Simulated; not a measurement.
The structure below was handed to an optimiser as a first guess. C2H9FSi2 (intended: SMILES C[C@@H]([SiH3])[SiH2]F), all coordinates scaled by 0.85.

```xyz
14

C      0.2084     1.2917    -0.2754
C      0.0440     0.0157    -0.4454
Si     1.1747    -0.8048     0.3205
Si    -1.3873    -0.4448     0.0834
F     -1.5068    -0.1531     1.4821
H      0.1586     1.5188     0.6404
H      1.0504     1.5572    -0.6104
H     -0.4568     1.7696    -0.7453
H      0.1009    -0.1854    -1.3657
H      1.0053    -2.0283     0.1286
H      1.1124    -0.5614     1.5450
H      2.2975    -0.4688    -0.1134
H     -2.2772     0.1674    -0.5452
H     -1.5240    -1.6737    -0.0992
```
Charge 0, spin multiplicity 1.

Problem. Where does a relaxation with B3LYP (VWN5)/def2-TZVP, restricted take it?

Solution. After 15 energy evaluations the energy has fallen by 10.45 eV and the intended bonds are there. Against the start: No longer counted as bonds: Si3–Si4 (2.60 → 3.15 Å). The end point (C1): minimum.

Final geometry:
```xyz
14

C      0.2417     1.5388    -0.3237
C      0.0384     0.0095    -0.4482
Si     1.4321    -0.9495     0.3988
Si    -1.6750    -0.5290     0.0631
F     -1.8669    -0.3133     1.6491
H      0.1828     1.8629     0.7176
H      1.2182     1.8460    -0.7062
H     -0.5168     2.0933    -0.8821
H      0.1009    -0.2765    -1.5093
H      1.2262    -2.4117     0.2545
H      1.4982    -0.6111     1.8403
H      2.7294    -0.5882    -0.2269
H     -2.7100     0.2934    -0.6068
H     -1.8991    -1.9646    -0.2202
```

Bonds are judged by distance (1.2 times the sum of covalent radii, 1.32 for bridging hydrogen, 1.5 where pieces are held stiffly; atoms across a flat four-ring of two O, N, S or halogen bridges, and doubly bridged s-block atoms, are not joined).
